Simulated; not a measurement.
Values are calculated unless marked as measured or tabulated.
All-electron atom: the einsteinium ion Es83+ in [Ne] 3s2 3p4 (the NIST ground configuration). Code: a radial shooting solver on a logarithmic mesh with Libxc functionals. Model: scalar-relativistic Kohn-Sham, r2SCAN, spin-polarised, spherical densities, finite nucleus; open shells are filled with parallel spins first (spin-orbit coupling, left out, can overturn this in heavy ions); meta-GGA in the generalised Kohn-Sham scheme; Fermi nuclear charge, rms radius 5.85 fm (estimated from 0.836 A^(1/3) + 0.57 fm).

Normalised radial functions P(r) = r R(r), r in bohr:

```
   r/bohr * 2p up, o 3p up, + 3p down (the largest magnitude, 4.38, reaches the edge; | marks zero, & curves that meet)
  0.00165                             &*
 0.002031                             |&
 0.002521                             |&
 0.003129                             |&*
 0.003852                             | &*
 0.004781                             | & *
 0.005934                             |  & *
 0.007306                             |   &  *
 0.009067                             |    &   *
  0.01125                             |     &    *
  0.01385                             |       &      *
   0.0172                             |         &       *
  0.02134                             |          &          *
  0.02628                             |           &            *
  0.03261                             |          &               *
  0.04047                             |        &                 *
  0.04983                             |   &                    *
  0.06185                           & |                    *
  0.07676                   &         |              *
   0.0945             &               |         *
   0.1173          &                  |    *
   0.1456            &                | *
   0.1792                &            |*
   0.2224                      &      *
   0.2761                          &  *
   0.3399                            &*
   0.4218                             &
```

2p up: eigenvalue -29418 eV, 0 radial nodes, <r> = 0.0481 bohr, 90 % of the charge inside 0.0787 bohr. 3p up: eigenvalue -12265.4 eV, 1 radial node at r = 0.0576 bohr, <r> = 0.128 bohr, 90 % of the charge inside 0.190 bohr. 3p down: eigenvalue -12225.0 eV, 1 radial node at r = 0.0576 bohr, <r> = 0.128 bohr, 90 % of the charge inside 0.190 bohr.

The run behind this took 0.13 s on one thread (processor not recorded).
